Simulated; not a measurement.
Gas-phase electronic energies from the program, PBE0-D4/def2-TZVP geometries. CCSD(T)/CBS adds triple-zeta CCSD(T) − MP2 to the extrapolated MP2 energy (def2 sets, frozen cores). This one scheme is used for every species. Functionals use def2-TZVPP. B3LYP here is the variant with VWN-RPA as its local correlation; programs differ in this. HSE06 is defined as in plane-wave codes. One conformer a species, not always the lowest.

Consider the formal exchange of groups at the Si–B bond: `CB(O)[SiH3]` + `OC(O)(S)S` → `OC([SiH3])(S)S` + `CB(O)O`.

`CB(O)[SiH3]`:

```xyz
11

C    -0.374    1.436    0.733
B     0.239    0.412   -0.277
O     1.006    0.901   -1.286
Si   -0.086   -1.600   -0.109
H    -1.467    1.355    0.747
H    -0.052    1.208    1.755
H    -0.103    2.470    0.503
H     1.355    0.227   -1.874
H     0.614   -2.358   -1.191
H    -1.538   -1.927   -0.199
H     0.405   -2.125    1.197
```

`OC(O)(S)S`:

Z-matrix (Å, degrees):
```
C
O 1 1.386
S 1 1.827 2 107.4
O 1 1.386 2 112.9 3 -118.3
S 1 1.827 2 107.5 3 123.4
H 2 0.967 1 107.1 3 56.7
H 3 1.341 1 95.5 2 -170.5
H 4 0.967 1 107.1 2 -61.6
H 5 1.341 1 95.5 2 -48.8
```

`OC([SiH3])(S)S`:

Cartesian coordinates in Å:
```
O -1.276 -0.664 -0.628
C -0.253 -0.106 0.174
Si 1.010 0.830 -0.936
S 0.690 -1.397 1.044
S -1.002 1.125 1.255
H -0.935 -1.495 -0.981
H 2.008 1.558 -0.115
H 0.246 1.764 -1.794
H 1.682 -0.203 -1.766
H -0.254 -1.708 1.951
H -1.915 0.296 1.795
```

`CB(O)O`:

Z-matrix (Å, degrees):
```
C
B 1 1.566
H 1 1.091 2 111.9
H 1 1.096 2 109.3 3 118.3
H 1 1.091 2 112.0 3 -123.3
O 2 1.370 1 118.5 3 -29.5
O 2 1.370 1 118.5 3 151.5
H 6 0.960 2 115.6 1 -178.2
H 7 0.960 2 115.6 1 178.2
```

```json
{"level": "LDA (SPW92)", "ΔE (kcal/mol)": "-37.8", "difference from CCSD(T)/CBS": "4.6"}
{"level": "PBE-D4", "ΔE (kcal/mol)": "-38.0", "difference from CCSD(T)/CBS": "4.4"}
{"level": "revPBE-D4", "ΔE (kcal/mol)": "-38.0", "difference from CCSD(T)/CBS": "4.4"}
{"level": "r2SCAN-D4", "ΔE (kcal/mol)": "-40.0", "difference from CCSD(T)/CBS": "2.4"}
{"level": "B97M-V", "ΔE (kcal/mol)": "-39.3", "difference from CCSD(T)/CBS": "3.1"}
{"level": "PBE0-D4", "ΔE (kcal/mol)": "-39.2", "difference from CCSD(T)/CBS": "3.2"}
{"level": "B3LYP-D4", "ΔE (kcal/mol)": "-41.3", "difference from CCSD(T)/CBS": "1.1"}
{"level": "BHLYP-D4", "ΔE (kcal/mol)": "-42.7", "difference from CCSD(T)/CBS": "-0.3"}
{"level": "CAM-B3LYP-D4", "ΔE (kcal/mol)": "-41.2", "difference from CCSD(T)/CBS": "1.2"}
{"level": "ωB97X-V", "ΔE (kcal/mol)": "-39.5", "difference from CCSD(T)/CBS": "2.9"}
{"level": "ωB97M-V", "ΔE (kcal/mol)": "-41.6", "difference from CCSD(T)/CBS": "0.8"}
{"level": "PBE-QIDH", "ΔE (kcal/mol)": "-41.5", "difference from CCSD(T)/CBS": "0.9"}
{"level": "PBE", "ΔE (kcal/mol)": "-37.3", "difference from CCSD(T)/CBS": "5.1"}
{"level": "revPBE", "ΔE (kcal/mol)": "-36.7", "difference from CCSD(T)/CBS": "5.7"}
{"level": "BLYP", "ΔE (kcal/mol)": "-39.0", "difference from CCSD(T)/CBS": "3.4"}
{"level": "r2SCAN", "ΔE (kcal/mol)": "-39.8", "difference from CCSD(T)/CBS": "2.6"}
{"level": "PBE0", "ΔE (kcal/mol)": "-38.6", "difference from CCSD(T)/CBS": "3.8"}
{"level": "B3LYP", "ΔE (kcal/mol)": "-40.0", "difference from CCSD(T)/CBS": "2.4"}
{"level": "r2SCANh", "ΔE (kcal/mol)": "-40.2", "difference from CCSD(T)/CBS": "2.2"}
{"level": "r2SCAN0", "ΔE (kcal/mol)": "-40.7", "difference from CCSD(T)/CBS": "1.7"}
{"level": "HSE06", "ΔE (kcal/mol)": "-38.6", "difference from CCSD(T)/CBS": "3.8"}
{"level": "BHLYP", "ΔE (kcal/mol)": "-41.4", "difference from CCSD(T)/CBS": "1.0"}
{"level": "CAM-B3LYP", "ΔE (kcal/mol)": "-40.5", "difference from CCSD(T)/CBS": "1.9"}
{"level": "LC-ωPBE", "ΔE (kcal/mol)": "-39.3", "difference from CCSD(T)/CBS": "3.1"}
{"level": "RPA@PBE/def2-TZVPP", "ΔE (kcal/mol)": "-40.1", "difference from CCSD(T)/CBS": "2.3"}
{"level": "HF/def2-SVP", "ΔE (kcal/mol)": "-41.4", "difference from CCSD(T)/CBS": "1.0"}
{"level": "MP2/def2-SVP", "ΔE (kcal/mol)": "-43.0", "difference from CCSD(T)/CBS": "-0.6"}
{"level": "CCSD/def2-SVP", "ΔE (kcal/mol)": "-40.5", "difference from CCSD(T)/CBS": "1.9"}
{"level": "CCSD(T)/def2-SVP", "ΔE (kcal/mol)": "-40.2", "difference from CCSD(T)/CBS": "2.2"}
{"level": "HF/def2-TZVPP", "ΔE (kcal/mol)": "-41.5", "difference from CCSD(T)/CBS": "0.9"}
{"level": "MP2/def2-TZVPP", "ΔE (kcal/mol)": "-44.6", "difference from CCSD(T)/CBS": "-2.2"}
{"level": "SCS-MP2/def2-TZVPP", "ΔE (kcal/mol)": "-43.4", "difference from CCSD(T)/CBS": "-1.0"}
{"level": "CCSD/def2-TZVPP", "ΔE (kcal/mol)": "-41.6", "difference from CCSD(T)/CBS": "0.8"}
{"level": "CCSD(T)/def2-TZVPP", "ΔE (kcal/mol)": "-41.5", "difference from CCSD(T)/CBS": "0.9"}
{"level": "HF/def2-QZVPP", "ΔE (kcal/mol)": "-41.8", "difference from CCSD(T)/CBS": "0.6"}
{"level": "MP2/def2-QZVPP", "ΔE (kcal/mol)": "-45.2", "difference from CCSD(T)/CBS": "-2.8"}
{"level": "SCS-MP2/def2-QZVPP", "ΔE (kcal/mol)": "-44.1", "difference from CCSD(T)/CBS": "-1.7"}
{"level": "HF/CBS(def2)", "ΔE (kcal/mol)": "-41.8", "difference from CCSD(T)/CBS": "0.6"}
{"level": "MP2/CBS(def2)", "ΔE (kcal/mol)": "-45.5", "difference from CCSD(T)/CBS": "-3.1"}
{"level": "CCSD/CBS(def2)", "ΔE (kcal/mol)": "-42.6", "difference from CCSD(T)/CBS": "-0.2"}
{"level": "CCSD(T)/CBS", "ΔE (kcal/mol)": "-42.4", "difference from CCSD(T)/CBS": "0"}
```

Task: What do rigid-rotor, harmonic-oscillator terms from PBE0-D4/def2-TZVP frequencies (298.15 K, 1 bar) make of the CCSD(T)/CBS value? (Best estimate.)

Result: Computed: ΔZPE = -0.1 kcal/mol, ΔH = -42.3 kcal/mol, ΔS = 17 J/(mol·K), ΔG = -43.5 kcal/mol. Modes under 50 cm⁻¹ make the entropy rough.

Largest T1 diagnostic among the species: 0.013.

Leaving LDA and LC-ωPBE aside and taking each functional with its dispersion term where it has one, the values spread over 4.7 kcal/mol, from BHLYP-D4 to revPBE-D4. From r2SCAN to r2SCAN0 (25 % exact exchange), in def2-TZVPP and without D4, ΔE moves by −0.9 kcal/mol. The D4 term adds −1.2 kcal/mol with B3LYP and −0.6 kcal/mol with PBE0; it sums over pairs of atoms, weighted by their polarisabilities, and B3LYP, whose exchange is more repulsive, gets the larger term.

CCSD(T)/CBS has its own doubt, a few kJ/mol and more with outer-core shells, so smaller differences from it don't rank the levels.

Wall-clock times of runs on species here (9 to 11 atoms): revPBE-D4/def2-TZVPP single point (4 runs), 1.3 to 2.8 s each; BHLYP-D4/def2-TZVPP single point (4 runs), 1.8 to 5 s each; CCSD(T)/def2-SVP single point (4 runs), 2.4 to 5.5 s each; wB97X-V/def2-TZVPP single point (4 runs), 4.4 to 12 s each; MP2/def2-QZVPP single point (3 runs), 14 to 36 s each; PBE0-D4/def2-TZVP vibrational analysis (4 runs), 87 s to 3.3 min each. They ran on 2 to 4 threads of Intel Xeon 6975P-C or Intel Xeon Platinum 8259CL (where recorded). Some hosts were shared, and the program was a development build.
